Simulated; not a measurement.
Reactions of C₂H₇FSi (`FCC[SiH3]`).

Isolated molecules relaxed with PBE0-D4/def2-TZVP; ΔE leaves out vibrations. CCSD(T)/CBS adds triple-zeta CCSD(T) − MP2 to the extrapolated MP2 energy (def2 sets, frozen cores). This one scheme is used for every species. Functionals use def2-TZVPP. Elements past krypton have def2 core potentials. For In outer-core shells are correlated without core-valence functions, which leaves a few kJ/mol of doubt a bond. One conformer a species, not always the lowest. Close contacts that the SMILES don't draw, and that count in the energies: F···Al 2.06 Å in `[CH3][AlH][SiH2]CF`.

```json
{"reaction": "`FCC[SiH3]` + H₂S → `FCS` + `C[SiH3]`", "r2SCAN-D4 (kJ/mol)": "2", "HF/CBS(def2) (kJ/mol)": "9", "PBE0-D4 (kJ/mol)": "3", "CCSD/CBS(def2) (kJ/mol)": "9", "CCSD(T)/CBS(def2) (kJ/mol)": "7"}
{"reaction": "`FCC[SiH3]` + `[CH3][AlH][SiH3]` → `[CH3][AlH][SiH2]CF` + `C[SiH3]`", "r2SCAN-D4 (kJ/mol)": "-42", "HF/CBS(def2) (kJ/mol)": "-18", "PBE0-D4 (kJ/mol)": "-33", "CCSD/CBS(def2) (kJ/mol)": "-34", "CCSD(T)/CBS(def2) (kJ/mol)": "-37"}
{"reaction": "`FCC[SiH3]` + `[OH][AlH2]` → `[AlH2][O]C[SiH3]` + fluoromethane", "r2SCAN-D4 (kJ/mol)": "81", "HF/CBS(def2) (kJ/mol)": "72", "PBE0-D4 (kJ/mol)": "79", "CCSD/CBS(def2) (kJ/mol)": "83", "CCSD(T)/CBS(def2) (kJ/mol)": "84"}
{"reaction": "`FCC[SiH3]` + `O=CO` → `O=COC[SiH3]` + fluoromethane", "r2SCAN-D4 (kJ/mol)": "66", "HF/CBS(def2) (kJ/mol)": "63", "PBE0-D4 (kJ/mol)": "68", "CCSD/CBS(def2) (kJ/mol)": "68", "CCSD(T)/CBS(def2) (kJ/mol)": "67"}
{"reaction": "`FCC[SiH3]` + `[OH][In]([OH])[SH]` → `[OH][In]([SH])[O][SiH3]` + `CCF`", "r2SCAN-D4 (kJ/mol)": "-113", "HF/CBS(def2) (kJ/mol)": "-139", "PBE0-D4 (kJ/mol)": "-107", "CCSD/CBS(def2) (kJ/mol)": "-120", "CCSD(T)/CBS(def2) (kJ/mol)": "-117"}
{"reaction": "`FCC[SiH3]` + CH₃OH → `COCCF` + SiH₄", "r2SCAN-D4 (kJ/mol)": "61", "HF/CBS(def2) (kJ/mol)": "53", "PBE0-D4 (kJ/mol)": "63", "CCSD/CBS(def2) (kJ/mol)": "66", "CCSD(T)/CBS(def2) (kJ/mol)": "66"}
{"reaction": "`FCC[SiH3]` + `OP[SiH3]` → `OP([SiH3])[SiH3]` + `CCF`", "r2SCAN-D4 (kJ/mol)": "-35", "HF/CBS(def2) (kJ/mol)": "-20", "PBE0-D4 (kJ/mol)": "-37", "CCSD/CBS(def2) (kJ/mol)": "-28", "CCSD(T)/CBS(def2) (kJ/mol)": "-30"}
{"reaction": "`FCC[SiH3]` + ethanol → `CCOCCF` + SiH₄", "r2SCAN-D4 (kJ/mol)": "62", "HF/CBS(def2) (kJ/mol)": "46", "PBE0-D4 (kJ/mol)": "63", "CCSD/CBS(def2) (kJ/mol)": "62", "CCSD(T)/CBS(def2) (kJ/mol)": "63"}
{"reaction": "`FCC[SiH3]` + `OPS` → `OP([SiH3])S` + `CCF`", "r2SCAN-D4 (kJ/mol)": "-25", "HF/CBS(def2) (kJ/mol)": "-11", "PBE0-D4 (kJ/mol)": "-28", "CCSD/CBS(def2) (kJ/mol)": "-18", "CCSD(T)/CBS(def2) (kJ/mol)": "-20"}
{"reaction": "`FCC[SiH3]` + `SS` → `[SiH3]CCSS` + H–F", "r2SCAN-D4 (kJ/mol)": "-41", "HF/CBS(def2) (kJ/mol)": "-8", "PBE0-D4 (kJ/mol)": "-49", "CCSD/CBS(def2) (kJ/mol)": "-47", "CCSD(T)/CBS(def2) (kJ/mol)": "-54"}
```

Largest T1 diagnostic: 0.016, for `[OH][In]([OH])[SH]`.

Wall-clock times of runs on species here (2 to 15 atoms): PBE0-D4/def2-TZVPP single point (26 runs), 0.15 to 6 s each; r2SCAN-D4/def2-TZVPP single point (26 runs), 0.45 to 8 s each; PBE0-D4/def2-TZVP relaxation (26 runs), 0.6 to 73 s each; CCSD(T)/def2-TZVPP single point (26 runs), 0.25 s to 9.1 min each; PBE0-D4/def2-TZVP vibrational analysis (23 runs), 1.2 s to 3.6 min each. They ran on 2 to 8 threads of various AMD EPYC, Arm Neoverse and Intel Xeon processors (where recorded). Some hosts were shared with other jobs. The program was a development build.
